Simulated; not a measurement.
Results of a calculation; reference values are marked as such.
Task: Am+, 94 electrons, occupied as [Rn] 5f7 7s1. Level of theory: scalar-relativistic Kohn-Sham, BLYP, spin-polarised, spherical densities, finite nucleus; open shells are filled with parallel spins first (spin-orbit coupling, left out, can overturn this in heavy ions); Fermi nuclear charge, rms radius 5.9048 fm (a radial shooting solver on a logarithmic mesh with Libxc functionals). Some entries of the table are withheld. Estimate them.

orbital  occ.  eigenvalue (eV)  <r> (bohr)
1s up       1        -125415.2     0.01301
1s down     1        -125415.2     0.01301
2s up       1        -23747.64     0.05460
2s down     1        -23747.61     0.05460
2p up       3        -19517.14     0.05131
2p down     3        -19517.12     0.05131
3s up       1        -6061.516      0.1409
3s down     1        -6060.794      0.1409
3p up       3        -4895.668      0.1459
3p down     3        -4894.912      0.1459
3d up       5        -3930.000      0.1329
3d down     5        -3929.407      0.1329
4s up       1        -1576.194      0.3041
4s down     1        -1575.717      0.3041
4p up       3        -1195.621      0.3288
4p down     3        -1195.222      0.3289
4d up       5        -828.7424      0.3406
4d down     5        -828.3021      0.3406
4f up       7        -446.2692      0.3339
4f down     7        -445.5716      0.3338
5s up       1        -358.8109      0.6270
5s down     1        -356.4936      0.6254
5p up       3        -239.4707      0.7076
5p down     3        -236.4457      0.7053
5d up       5        -118.1790      0.8259
5d down     5        -114.5081      0.8231
6s up       1         -57.9571         (1)
6s down     1         -54.3938         (2)
6p up       3         -29.8478         (3)
6p down     3         -27.1594         (4)
5f up       7          -9.7142         (5)
7s up       1          -9.3711       3.664
7s down     0          -8.4205       3.779
5f down     0          -6.1615         (6)

Result: 
(1) 6s up <r> (bohr): 1.382
(2) 6s down <r> (bohr): 1.396
(3) 6p up <r> (bohr): 1.733
(4) 6p down <r> (bohr): 1.768
(5) 5f up <r> (bohr): 1.328
(6) 5f down <r> (bohr): 1.423

The run behind this needed 0.46 s of wall time on one thread (processor not recorded).
